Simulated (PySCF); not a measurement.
thiolane (C₄H₈S), SMILES C1CCSC1. Atoms are numbered in the order given.

```xyz
13

C     -0.2753    -0.7142     1.2841
C      0.2753     0.7142     1.2841
C     -0.1371     1.3404    -0.0500
S      0.0000     0.0000    -1.3171
C      0.1371    -1.3404    -0.0500
H      0.0984    -1.3060     2.1357
H     -1.3756    -0.6863     1.3569
H     -0.0984     1.3060     2.1357
H      1.3756     0.6863     1.3569
H     -1.1776     1.6998    -0.0175
H      0.5086     2.1805    -0.3431
H      1.1776    -1.6998    -0.0175
H     -0.5086    -2.1805    -0.3431
```
Charge 0, spin multiplicity 1.

Geometry: B3LYP-D3(BJ)/def2-SVP. The values are those of a single conformer.

Two levels are set side by side: PBE/pcSseg-1 (PySCF) and PBE0/pcSseg-1 (PySCF). GIAO shifts against H2S (³³S), TMS (¹H), TMS (¹³C) at the same level; non-relativistic, no solvent, atoms listed together averaged. Differences are taken from unrounded values.

```json
[
 {"quantity": "δ(¹³C) of C1, C2 (ppm)", "PBE0": "36.0"},
 {"quantity": "δ(¹³C) of C3, C5 (ppm)", "PBE0": "40.1"},
 {"quantity": "δ(³³S) of S4 (ppm)", "PBE0": "211.3"}
]
```

Q: What does PBE give, and how far is it from PBE0? (An estimate is asked for; the answer gives what the named calculation found.)

A: 
```json
[
 {"quantity": "δ(¹³C) of C1, C2 (ppm)", "PBE": "38.2", "PBE minus PBE0": "2.1"},
 {"quantity": "δ(¹³C) of C3, C5 (ppm)", "PBE": "42.7", "PBE minus PBE0": "2.6"},
 {"quantity": "δ(³³S) of S4 (ppm)", "PBE": "237.6", "PBE minus PBE0": "26.4"}
]
```

Rough cost on one machine, each run with all the roots and properties that it gave: PBE0 against PBE within a factor of 2.
